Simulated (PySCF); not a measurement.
GeH7NSi2. Atoms are numbered in the order given.

```xyz
11

N     -1.3814     0.1770     0.0000
Si    -0.6027     1.7399     0.0000
Si     1.4852     0.6454     0.0000
Ge    -0.0875    -1.1635     0.0000
H     -2.3824     0.0077     0.0000
H     -0.8968     2.5884     1.2015
H     -0.8968     2.5884    -1.2015
H      2.3349     0.7697    -1.2223
H      2.3349     0.7697     1.2223
H     -0.1895    -2.0629    -1.2529
H     -0.1895    -2.0629     1.2529
```

Geometry optimised at PBE0-D3(BJ)/def2-SVP. The structure was generated by enumeration, and PubChem lists no compound with its InChIKey, so it may never have been made.

Method: PySCF with PBE/def2-TZVP.

ESP charges are fitted to the potential on shells at 1.4 to 2.0 van der Waals radii. Atomic charges (e):

```csv
atom,meta-Löwdin,ESP fit
N1,-0.72,-0.57
Si2,0.47,0.29
Si3,0.07,-0.04
Ge4,0.35,0.22
H5,0.23,0.33
H6,-0.10,-0.08
H7,-0.10,-0.08
H8,-0.04,0.00
H9,-0.04,0.00
H10,-0.06,-0.04
H11,-0.06,-0.04
```
